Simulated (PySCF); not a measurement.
C₂H₅O₂, charge +1, singlet, geometry from GFN2-xTB of the parent state (a state made from the parent by changing its charge); MP2/def2-SV(P) run with PySCF.

Input for PySCF:
```python
from pyscf import gto, scf, mp

mol = gto.Mole()
mol.atom = '''
    O     1.418045   -0.014869    0.725216
    C     0.839682   -0.327337   -0.393728
    C    -0.760296   -0.438107   -0.183920
    O    -1.327442    0.778304    0.086944
    H     0.979204    0.409820   -1.214570
    H     1.088606   -1.350541   -0.748511
    H    -0.936806   -1.079162    0.679755
    H    -1.144424   -0.892227   -1.105899
    H    -1.187717    1.397299   -0.642170
'''
mol.basis = 'def2-sv(p)'
mol.charge = 1
mol.spin = 0
mol.verbose = 4
mol.build()

mf = scf.RHF(mol)
mf.kernel()

pt = mp.MP2(mf)
pt.kernel()
print('E(MP2) = %.10f' % pt.e_tot)
mf.analyze()
```

Output, abridged:

```
PySCF version 2.14.0

[INPUT] verbose = 4
[INPUT] num. atoms = 9
[INPUT] num. electrons = 32
[INPUT] charge = 1
[INPUT] spin (= nelec alpha-beta = 2S) = 0
[INPUT] symmetry False subgroup None
[INPUT] Mole.unit = angstrom
[INPUT] Symbol           X                Y                Z      unit          X                Y                Z       unit  Magmom
[INPUT]  1 O      1.418045000000  -0.014869000000   0.725216000000 AA    2.679716682309  -0.028098337746   1.370459621153 Bohr   0.0
[INPUT]  2 C      0.839682000000  -0.327337000000  -0.393728000000 AA    1.586769011727  -0.618577280437  -0.744038087573 Bohr   0.0
[INPUT]  3 C     -0.760296000000  -0.438107000000  -0.183920000000 AA   -1.436751213602  -0.827902243255  -0.347558428830 Bohr   0.0
[INPUT]  4 O     -1.327442000000   0.778304000000   0.086944000000 AA   -2.508501826245   1.470781401653   0.164300348174 Bohr   0.0
[INPUT]  5 H      0.979204000000   0.409820000000  -1.214570000000 AA    1.850427380079   0.774447560369  -2.295204659113 Bohr   0.0
[INPUT]  6 H      1.088606000000  -1.350541000000  -0.748511000000 AA    2.057167197558  -2.552152609996  -1.414480791224 Bohr   0.0
[INPUT]  7 H     -0.936806000000  -1.079162000000   0.679755000000 AA   -1.770306771849  -2.039320624038   1.284550781804 Bohr   0.0
[INPUT]  8 H     -1.144424000000  -0.892227000000  -1.105899000000 AA   -2.162647930379  -1.686064670942  -2.089846231430 Bohr   0.0
[INPUT]  9 H     -1.187717000000   1.397299000000  -0.642170000000 AA   -2.244459843490   2.640512424129  -1.213525425412 Bohr   0.0

nuclear repulsion = 124.490194143326
number of shells = 34
number of NR pGTOs = 116
number of NR cGTOs = 66
basis = def2-sv(p)
ecp = {}

******** <class 'pyscf.scf.hf.RHF'> ********
method = RHF
initial guess = minao
damping factor = 0
level_shift factor = 0
DIIS = <class 'pyscf.scf.diis.CDIIS'>
diis_start_cycle = 1
diis_space = 8
diis_damp = 0
SCF conv_tol = 1e-09
SCF conv_tol_grad = None
SCF max_cycles = 50
direct_scf = True
direct_scf_tol = 1e-13
Set gradient conv threshold to 3.16228e-05
Initial guess from minao.
init E= -228.509066391999
  HOMO = -0.320127120688174  LUMO = -0.253766611532732  gap/eV = 1.80576
cycle= 1 E= -227.368416873624  delta_E= 1.14  |g|= 1.01  |ddm|= 2.71
  HOMO = -0.600499818175455  LUMO = -0.397781268244742  gap/eV = 5.51625
cycle= 2 E= -227.444712113388  delta_E= -0.0763  |g|= 1.07  |ddm|= 1.44
  HOMO = -0.732674314759301  LUMO = -0.384554464176436  gap/eV = 9.47282
cycle= 3 E= -227.667098108161  delta_E= -0.222  |g|= 0.114  |ddm|= 0.759
  HOMO = -0.718981460765157  LUMO = -0.323920464502037  gap/eV = 10.75016
cycle= 4 E= -227.674273833601  delta_E= -0.00718  |g|= 0.108  |ddm|= 0.204
  HOMO = -0.715357298362259  LUMO = -0.325315303601747  gap/eV = 10.61358
cycle= 5 E= -227.677753333766  delta_E= -0.00348  |g|= 0.0481  |ddm|= 0.109
  HOMO = -0.719877305423431  LUMO = -0.327329823828893  gap/eV = 10.68176
cycle= 6 E= -227.679347188239  delta_E= -0.00159  |g|= 0.0277  |ddm|= 0.0955
  HOMO = -0.716213176276792  LUMO = -0.326538269401763  gap/eV = 10.60359
cycle= 7 E= -227.679893566696  delta_E= -0.000546  |g|= 0.00739  |ddm|= 0.0725
  HOMO = -0.716696751753685  LUMO = -0.327400076145247  gap/eV = 10.59330
cycle= 8 E= -227.679933794891  delta_E= -4.02e-05  |g|= 0.00197  |ddm|= 0.0203
  HOMO = -0.716577899061426  LUMO = -0.327458040192043  gap/eV = 10.58849
cycle= 9 E= -227.679939037938  delta_E= -5.24e-06  |g|= 0.00115  |ddm|= 0.00536
  HOMO = -0.716572377195087  LUMO = -0.327493504165632  gap/eV = 10.58738
cycle= 10 E= -227.679941799777  delta_E= -2.76e-06  |g|= 0.000836  |ddm|= 0.00342
  HOMO = -0.716549552469804  LUMO = -0.327516373206093  gap/eV = 10.58613
cycle= 11 E= -227.679944153522  delta_E= -2.35e-06  |g|= 0.000626  |ddm|= 0.00402
  HOMO = -0.716553331833174  LUMO = -0.327509111513678  gap/eV = 10.58643
cycle= 12 E= -227.679945577444  delta_E= -1.42e-06  |g|= 0.000533  |ddm|= 0.00302
  HOMO = -0.716548027889648  LUMO = -0.327512766112568  gap/eV = 10.58619
cycle= 13 E= -227.679947345273  delta_E= -1.77e-06  |g|= 0.000431  |ddm|= 0.00444
  HOMO = -0.716559368260653  LUMO = -0.327498253367163  gap/eV = 10.58689
cycle= 14 E= -227.679949557469  delta_E= -2.21e-06  |g|= 0.000242  |ddm|= 0.00832
  HOMO = -0.716546100180774  LUMO = -0.327514074497726  gap/eV = 10.58610
cycle= 15 E= -227.679950208764  delta_E= -6.51e-07  |g|= 9.59e-05  |ddm|= 0.00578
  HOMO = -0.716557661930544  LUMO = -0.327512896836286  gap/eV = 10.58645
cycle= 16 E= -227.679950263093  delta_E= -5.43e-08  |g|= 3.47e-05  |ddm|= 0.00186
  HOMO = -0.716555680340283  LUMO = -0.327512435142851  gap/eV = 10.58641
cycle= 17 E= -227.679950264769  delta_E= -1.68e-09  |g|= 1.66e-05  |ddm|= 0.00029
  HOMO = -0.716555805797492  LUMO = -0.327513228455737  gap/eV = 10.58639
cycle= 18 E= -227.67995026491  delta_E= -1.4e-10  |g|= 5.64e-06  |ddm|= 2.74e-05
  HOMO = -0.716555563069126  LUMO = -0.327512739738692  gap/eV = 10.58639
Extra cycle  E= -227.679950264939  delta_E= -2.9e-11  |g|= 4.15e-06  |ddm|= 9.68e-06
converged SCF energy = -227.679950264939

******** <class 'pyscf.mp.mp2.RMP2'> ********
nocc = 16, nmo = 66
E(RMP2) = -228.312623675505  E_corr = -0.632673410566037
E(SCS-RMP2) = -228.299821336662  E_corr = -0.619871071723411
E_corr(same-spin) = -0.16077348571827
E_corr(oppo-spin) = -0.471899924847767
E(MP2) = -228.3126236755
**** SCF Summaries ****
Total Energy =                        -227.679950264938554
Nuclear Repulsion Energy =             124.490194143325525
One-electron Energy =                 -549.191176501215978
Two-electron Energy =                  197.021032092951884
Two-electron Coulomb Energy =          225.150596556160934
DFT Exchange-Correlation Energy =      -28.129564463209050
HOMO-LUMO gap [eV] =                    10.586394443955124
**** MO energy ****
MO #1   energy= -20.9832344431294  occ= 2
MO #2   energy= -20.8218396801754  occ= 2
MO #3   energy= -11.6037722790111  occ= 2
MO #4   energy= -11.5804296990895  occ= 2
MO #5   energy= -1.6879493352493   occ= 2
MO #6   energy= -1.62508085133229  occ= 2
MO #7   energy= -1.24787652164515  occ= 2
MO #8   energy= -1.11153093733159  occ= 2
MO #9   energy= -0.988958891535228 occ= 2
MO #10  energy= -0.98182457211532  occ= 2
MO #11  energy= -0.924211942180281 occ= 2
MO #12  energy= -0.900748347033912 occ= 2
MO #13  energy= -0.875924910446177 occ= 2
MO #14  energy= -0.765058051444026 occ= 2
MO #15  energy= -0.759559408275394 occ= 2
MO #16  energy= -0.716555563069126 occ= 2
MO #17  energy= -0.327512739738692 occ= 0
MO #18  energy= -0.0369957081924217 occ= 0
MO #19  energy= 0.00561773928389853 occ= 0
MO #20  energy= 0.0211041514831067 occ= 0
MO #21  energy= 0.0454163692553049 occ= 0
MO #22  energy= 0.0526821540257685 occ= 0
MO #23  energy= 0.0888969644645363 occ= 0
MO #24  energy= 0.114023152489609  occ= 0
 ** Mulliken pop on meta-lowdin orthogonal AOs  **
 ** Mulliken pop  **
 ** Mulliken atomic charges  **
charge of    0O =      0.09959
charge of    1C =      0.06730
charge of    2C =      0.22440
charge of    3O =     -0.40856
charge of    4H =      0.15349
charge of    5H =      0.17771
charge of    6H =      0.16909
charge of    7H =      0.16601
charge of    8H =      0.35097

WARN: System has nonzero charge 1; the dipole moment is origin-dependent.
Location of origin: [0. 0. 0.]

Dipole moment(X, Y, Z, Debye):  0.81873, -1.67441, -3.46968
```
